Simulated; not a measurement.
Reaction (redistribution): `O[SiH2]N[SiH3]` + `COB(N)N` → `CO[SiH2]N[SiH2]O` + `NBN`

Calculated with an electronic-structure code (gas phase, PBE0-D4/def2-TZVP geometries, no zero-point term in ΔE). CBS: MP2 limit from def2 TZ/QZ plus the TZ coupled-cluster correction, frozen cores. Functionals use def2-TZVPP. B3LYP here is the variant with VWN-RPA as its local correlation; programs differ in this. One conformer a species, not always the lowest.

Q: Is it downhill or uphill in electronic energy at CCSD(T)/CBS, and by how much? (An estimate is asked.)

A: the program gave: Downhill: ΔE = -8.0 kJ/mol.

Q: What do these levels give: ωB97M-V, B2PLYP, B3LYP, CCSD/def2-TZVPP, CCSD(T)/def2-TZVPP, MP2/def2-QZVPP? (Estimate.)

A: The calculation gave: ωB97M-V -8.7, B2PLYP -6.8, B3LYP -3.9, CCSD/def2-TZVPP -5.0, CCSD(T)/def2-TZVPP -6.6, MP2/def2-QZVPP -10.7 kJ/mol.

Largest T1 diagnostic among the species: 0.011.

In def2-TZVPP, CCSD(T) changes the Hartree–Fock value by −7.6 kJ/mol (the triples alone add −1.6 kJ/mol) and MP2 changes it by −10.7 kJ/mol. The D4 term adds −6.1 kJ/mol with B3LYP and −3.6 kJ/mol with PBE0; it sums over pairs of atoms, weighted by their polarisabilities, and B3LYP, whose exchange is more repulsive, gets the larger term.

Wall times of runs on species here: PBE0-D4/def2-TZVP vibrational analysis (3 runs), 71 s to 1.8 min each. They ran on 2 to 4 threads of Arm Neoverse V2 or Intel Xeon Platinum 8488C (where recorded). Some shared hosts; development build.
